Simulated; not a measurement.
Question: The mean radii <r> (bohr) of the occupied orbitals of an atom or ion are listed with their occupations. Calculated with a radial shooting solver on a logarithmic mesh with Libxc functionals: scalar-relativistic Kohn-Sham, XLYP, spin-polarised, spherical densities, finite nucleus; Fermi nuclear charge, rms radius of each element as measured or else 0.836 A^(1/3) + 0.57 fm.

orbital  occ.      <r>
1s up       1  0.01433
1s down     1  0.01433
2s up       1  0.06021
2s down     1  0.06021
2p up       3  0.05562
2p down     3  0.05562
3s up       1   0.1553
3s down     1   0.1553
3p up       3   0.1588
3p down     3   0.1588
3d up       5   0.1442
3d down     5   0.1442
4s up       1   0.3378
4s down     1   0.3378
4p up       3   0.3625
4p down     3   0.3625
4d up       5   0.3773
4d down     5   0.3773
4f up       7   0.3787
4f down     7   0.3787
5s up       1   0.7139
5s down     1   0.7139
5p up       3   0.8040
5p down     3   0.8038
5d up       5   0.9585
5d down     5   0.9571
6s up       1    1.568
6s down     1    1.566
6p up       3    1.874
6p down     2    1.877

Name the element and its charge. Open shells, if any, are filled with parallel spins first.

Answer: Z = 89, actinium, charge +4: Ac4+ in [Hg] 6p5. The 1s radius gives Z: for a bare nucleus <r> = (2 gamma + 1)/(2Z) with gamma = sqrt(1 - (Z/c)^2), 0.01416 bohr for Z = 89, and screening makes it slightly larger (0.01433 here). The occupations add up to 85, and the charge is Z minus that.

The calculation behind this took 0.33 s (wall time) on one thread of Arm Neoverse V2. The host was shared with other jobs, which can slow a run.
